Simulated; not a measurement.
`B/C=C/CO` + `CC(C)N` → `BNC(C)C` + `C=CCO`  (ligand exchange at a B–C bond)

Program: an electronic-structure code. Geometries: PBE0-D4/def2-TZVP. ΔE: electronic, gas phase. CCSD(T)/CBS adds triple-zeta CCSD(T) − MP2 to the extrapolated MP2 energy (def2 sets, frozen cores). Functionals use def2-TZVPP. HSE06 is defined as in plane-wave codes. One conformer a species, not always the lowest.

`B/C=C/CO`:

```xyz
12

B     1.549   -0.187   -1.748
C     0.936    0.260   -0.419
C    -0.347   -0.006   -0.129
C    -1.062    0.408    1.112
O    -1.826   -0.642    1.665
H     0.883   -0.839   -2.502
H     2.671    0.095   -2.054
H     1.510    0.821    0.319
H    -0.949   -0.575   -0.838
H    -0.354    0.827    1.838
H    -1.781    1.198    0.865
H    -1.229   -1.360    1.892
```

`CC(C)N`:

Cartesian coordinates in Å:
```
C 0.308 0.777 -1.109
C -0.360 -0.017 -0.002
C 0.397 -1.297 0.297
N -0.398 0.800 1.206
H -0.243 1.697 -1.323
H 1.324 1.051 -0.814
H 0.355 0.195 -2.033
H -1.371 -0.294 -0.347
H 0.447 -1.937 -0.588
H -0.089 -1.867 1.093
H 1.415 -1.065 0.620
H -0.921 1.652 1.043
H -0.864 0.305 1.957
```

`BNC(C)C`:

Cartesian coordinates in Å:
```
B -0.339 1.157 -1.946
N 0.319 0.579 -0.876
C -0.268 -0.175 0.217
C 0.269 -1.598 0.241
C -0.038 0.530 1.545
H -1.530 1.048 -2.023
H 0.301 1.751 -2.766
H 1.323 0.668 -0.805
H -1.343 -0.207 0.016
H -0.194 -2.176 1.043
H 0.075 -2.101 -0.708
H 1.351 -1.599 0.412
H -0.452 1.539 1.524
H -0.505 -0.021 2.365
H 1.032 0.605 1.762
```

`C=CCO`:

Z-matrix (Å, degrees):
```
C
C 1 1.492
O 1 1.415 2 112.1
H 1 1.099 2 109.9 3 -124.6
H 1 1.094 2 110.3 3 117.1
C 2 1.326 1 124.1 3 122.6
H 2 1.088 1 115.7 3 -56.1
H 3 0.961 1 107.6 2 -55.7
H 6 1.086 2 121.2 1 0.9
H 6 1.084 2 121.9 1 -179.7
```

| level | ΔE (kJ/mol) |
| --- | --- |
| BLYP-D4 | -130.9 |
| r2SCANh-D4 | -127.7 |
| HSE06-D4 | -127.3 |
| ωB97M-V | -129.8 |
| PBE | -128.0 |
| r2SCAN0 | -126.9 |
| HSE06 | -126.4 |
| CAM-B3LYP | -132.3 |

What does CCSD(T)/CBS give? (Best estimate.)

The program gave: -129.1 kJ/mol. The listed levels differ from it by -1.8, 1.4, 1.8, -0.7, 1.1, 2.2, 2.7, -3.2 kJ/mol.

Largest T1 diagnostic among the species: 0.011.

In def2-TZVPP, CCSD(T) changes the Hartree–Fock value by −11.1 kJ/mol (the triples alone add −1.3 kJ/mol) and MP2 changes it by −10.8 kJ/mol. At CCSD(T), def2-SVP lies −16.1 kJ/mol from the extrapolated value and def2-TZVPP −1.3 kJ/mol.

CCSD(T)/CBS has its own doubt, a few kJ/mol and more with outer-core shells, so smaller differences from it don't rank the levels.

Wall-clock times of runs on species here (10 to 15 atoms): BLYP-D4/def2-TZVPP single point (4 runs), 1.2 to 2.2 s each; r2SCANh-D4/def2-TZVPP single point (4 runs), 2.4 to 4.6 s each; CCSD(T)/def2-SVP single point (4 runs), 1.9 to 7.5 s each; wB97M-V/def2-TZVPP single point (4 runs), 6 to 11 s each; PBE0-D4/def2-TZVP relaxation (4 runs), 12 to 31 s each; CCSD(T)/def2-TZVPP single point (4 runs), 45 s to 11 min each. They ran on 4 threads of Arm Neoverse V1 or Arm Neoverse V2 (where recorded). Some hosts were shared with other jobs. The program was a development build.
